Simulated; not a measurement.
Tetramethylammonium bromide (C₄H₁₂BrN). Total charge 0; singlet. Geometry B3LYP-D4/def2-SVP, basis def2-TZVP.

```csv
run,HOMO (eV),LUMO (eV)
A,-4.43,-0.46
B,-4.85,-0.19
C,-4.39,-1.25
D,-4.17,-1.00
E,-5.32,-0.20
F,-3.97,-0.96
```

Question: The runs used BLYP, LDA (SPW92), PBE, PBE0, r2SCAN, r2SCANh. Estimate which is which.

Answer: A r2SCAN (0 % exact exchange); B r2SCANh (10 % exact exchange); C LDA (SPW92) (0 % exact exchange); D PBE (0 % exact exchange); E PBE0 (25 % exact exchange); F BLYP (0 % exact exchange). Exact exchange lowers occupied and raises empty levels; among semilocal functionals meta-GGAs tend to open the gap a little, and such runs are hard to tell apart. The gap grows from 3.01 eV (BLYP) to 5.12 eV (PBE0).

Time and hardware: 6 timed runs behind this (inputs of 18 atoms) needed 2.9 to 9.5 s of wall time each (median 5.6 s), on 4 threads of Arm Neoverse V2. The hosts were shared, so the times are rough. The program was a development build.
